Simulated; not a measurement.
Reactions of `F[Si](F)(O[SiH3])O[SiH3]`.

Calculated with an electronic-structure code (gas phase, PBE0-D4/def2-TZVP geometries, no zero-point term in ΔE). CCSD(T)/CBS is the MP2 limit (def2-TZVPP, def2-QZVPP) plus CCSD(T) − MP2 in def2-TZVPP, frozen cores. DFT in def2-TZVPP. Elements past krypton have def2 core potentials. For Br, Y outer-core shells are correlated without core-valence functions, which leaves a few kJ/mol of doubt a bond. Scalar relativity is left out up to krypton. Each species was taken in one conformer, which may not be the lowest.

```csv
reaction,PBE0-D4 (kcal/mol),r2SCAN-D4 (kcal/mol),CCSD/CBS(def2) (kcal/mol)
`F[Si](F)(O[SiH3])O[SiH3]` + `F[SiH](Cl)Cl` → `F[Si](F)(Cl)O[SiH3]` + `F[SiH](Cl)O[SiH3]`,0.7,0.5,0.6
`F[Si](F)(O[SiH3])O[SiH3]` + `OC(O)(Cl)Cl` → `F[Si](Cl)(O[SiH3])O[SiH3]` + `OC(O)(F)Cl`,3.0,3.7,6.1
`F[Si](F)(O[SiH3])O[SiH3]` + `ClC1O[SiH2]O1` → `F[Si](Cl)(O[SiH3])O[SiH3]` + `FC1O[SiH2]O1`,5.2,6.0,7.6
`F[Si](F)(O[SiH3])O[SiH3]` + `[SiH3]Br` → `F[SiH](F)O[SiH3]` + `[SiH3]O[SiH2]Br`,3.7,3.6,3.3
`F[Si](F)(O[SiH3])O[SiH3]` + `[OH][Y]([OH])[OH]` → `O[Si](F)(O[SiH3])O[SiH3]` + `[OH][Y]([OH])[F]`,-5.9,-5.6,-4.1
```

**Question.** Give the CCSD(T)/CBS values in the same order. (Estimate.)

**Answer.** The program gave: 0.5, 6.4, 7.8, 3.0, -4.3 kcal/mol.

Largest T1 diagnostic: 0.014, for `[OH][Y]([OH])[F]`.

Wall times of runs on species here: PBE0-D4/def2-TZVP vibrational analysis (12 runs), 20 s to 2.7 min each. They ran on 2 to 4 threads of various AMD EPYC, Arm Neoverse and Intel Xeon processors (where recorded), plus one NVIDIA H100 GPU for one of the runs. Some shared hosts and GPUs; development build.
